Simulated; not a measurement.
`BCBS` + `OCO` → `BOCO` + `CBS`  (ligand exchange at a B–C bond)

Computed with an electronic-structure code on PBE0-D4/def2-TZVP structures; ΔE is electronic, products minus reactants. CBS: MP2 limit from def2 TZ/QZ plus the TZ coupled-cluster correction, frozen cores. This one scheme is used for every species. DFT in def2-TZVPP. B3LYP here is the variant with VWN-RPA as its local correlation; programs differ in this. One conformer a species, not always the lowest.

| level | ΔE (kcal/mol) | difference from CCSD(T)/CBS |
| --- | --- | --- |
| PBE-D4 | -28.7 | 0.8 |
| r2SCAN-D4 | -29.6 | -0.1 |
| PBE0-D4 | -28.6 | 0.9 |
| B3LYP-D4 | -30.8 | -1.3 |
| ωB97X-V | -29.9 | -0.4 |
| PBE | -29.0 | 0.5 |
| r2SCAN | -29.7 | -0.2 |
| PBE0 | -29.0 | 0.5 |
| B3LYP | -31.4 | -1.9 |
| HF/def2-TZVPP | -32.2 | -2.7 |
| MP2/def2-TZVPP | -29.7 | -0.2 |
| SCS-MP2/def2-TZVPP | -30.4 | -0.9 |
| HF/def2-QZVPP | -32.3 | -2.8 |
| MP2/def2-QZVPP | -29.5 | 0.0 |
| SCS-MP2/def2-QZVPP | -30.2 | -0.7 |
| HF/CBS(def2) | -32.3 | -2.8 |
| CCSD(T)/CBS | -29.5 | 0 |

Largest T1 diagnostic among the species: 0.014.

In def2-TZVPP, CCSD(T) changes the Hartree–Fock value by +2.3 kcal/mol (the triples alone add +0.1 kcal/mol) and MP2 changes it by +2.5 kcal/mol.

CCSD(T)/CBS has its own doubt, a few kJ/mol and more with outer-core shells, so smaller differences from it don't rank the levels.

Wall-clock times of runs on species here (7 to 10 atoms): PBE-D4/def2-TZVPP single point (4 runs), 1.1 to 10 s each; PBE0-D4/def2-TZVP vibrational analysis (3 runs), 62 s to 5.5 min each. They ran on 2 threads of various AMD EPYC and Intel Xeon processors (where recorded). Some hosts were shared, and the program was a development build.
